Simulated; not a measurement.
Hs I, configuration [Rn] 5f14 6d6 7s2.

Method: scalar-relativistic Kohn-Sham, r2SCAN, spin-polarised, spherical densities, finite nucleus; open shells are filled with parallel spins first (spin-orbit coupling, left out, can overturn this in heavy ions); meta-GGA in the generalised Kohn-Sham scheme; Fermi nuclear charge, rms radius 5.97 fm (estimated from 0.836 A^(1/3) + 0.57 fm); computed with a radial shooting solver on a logarithmic mesh with Libxc functionals.

Energy parts (eV):
| part | energy |
|---|---|
| total | -1157317.13 |
| kinetic | 1486517.70 |
| electron-nucleus | -3043919.18 |
| Hartree | 417395.67 |
| exchange-correlation | -17311.33 |

Orbitals (lengths in bohr, moments of r in powers of bohr; r(max) is where P^2 peaks):
orbital,occ.,eigenvalue (eV),r(max),<r>,<r^2>,<1/r>
1s down,1,-174301.0,0.005801,0.01051,0.0001598,170.6
1s up,1,-174301.0,0.005801,0.01051,0.0001598,170.6
2s up,1,-34895.60,0.03681,0.04407,0.002333,40.33
2s down,1,-34895.44,0.03681,0.04407,0.002333,40.33
2p up,3,-26883.03,0.03346,0.04358,0.002341,29.85
2p down,3,-26882.89,0.03346,0.04358,0.002341,29.85
3s up,1,-9269.578,0.1059,0.1146,0.01509,14.51
3s down,1,-9269.562,0.1059,0.1146,0.01509,14.51
3p up,3,-7114.334,0.1132,0.1231,0.01763,11.66
3p down,3,-7114.313,0.1132,0.1231,0.01763,11.66
3d up,5,-5697.782,0.09364,0.1133,0.01499,10.55
3d down,5,-5697.697,0.09364,0.1133,0.01499,10.55
4s up,1,-2596.237,0.2348,0.2448,0.06765,6.351
4s down,1,-2596.143,0.2348,0.2448,0.06765,6.350
4p up,3,-1896.255,0.2595,0.2716,0.08376,5.277
4p down,3,-1896.192,0.2595,0.2716,0.08376,5.277
4d up,5,-1354.179,0.2621,0.2806,0.09045,4.731
4d down,5,-1354.088,0.2621,0.2806,0.09044,4.731
4f up,7,-836.2320,0.2222,0.2680,0.08291,4.375
4f down,7,-836.1345,0.2223,0.2679,0.08291,4.375
5s up,1,-644.3740,0.4718,0.4891,0.2673,2.971
5s down,1,-644.0664,0.4718,0.4892,0.2674,2.971
5p up,3,-415.9753,0.5351,0.5609,0.3528,2.469
5p down,3,-415.7318,0.5352,0.5610,0.3530,2.468
5d up,5,-222.1138,0.5902,0.6371,0.4600,2.101
5d down,5,-221.9203,0.5903,0.6371,0.4598,2.101
6s up,1,-106.5779,0.9568,1.033,1.191,1.311
6s down,1,-105.6148,0.9541,1.025,1.171,1.323
6p up,3,-49.2068,1.165,1.305,1.914,0.9998
6p down,3,-46.9381,1.156,1.287,1.862,1.016
5f up,7,-43.7245,0.6686,0.8034,0.7606,1.626
5f down,7,-43.2723,0.6683,0.7982,0.7483,1.633
7s up,1,-8.8069,2.323,2.699,8.238,0.4715
7s down,1,-6.7342,2.437,2.919,9.703,0.4316
6d up,5,-6.4087,1.593,2.037,4.887,0.6348
6d down,1,-3.5327,1.584,2.168,5.722,0.6114

The highest occupied level is 6d down at -3.533 eV. The spin density at the nucleus is 83.6 e/bohr^3 (1s 0.9, 2s -11.9, 3s 6.4, 4s 13.2, 5s 0.1, 6s -178.7, 7s 253.6). For comparison, the ionisation energy in NIST's Atomic Spectra Database is 7.6 eV (semi-empirical). In exact Kohn-Sham theory the highest level is minus the ionisation energy, but local and semilocal functionals leave it too shallow, through self-interaction and a potential that decays too fast; potentials with the right tail come closer. Summed over all electrons, <r^2> = 82.61 bohr^2, which gives a Langevin (diamagnetic) susceptibility term of -65.4 x 10^-6 cm^3/mol. Spin moment in Bohr magnetons: 4.

Time and hardware: the run behind this took 0.46 s (wall time) on one thread (processor not recorded).
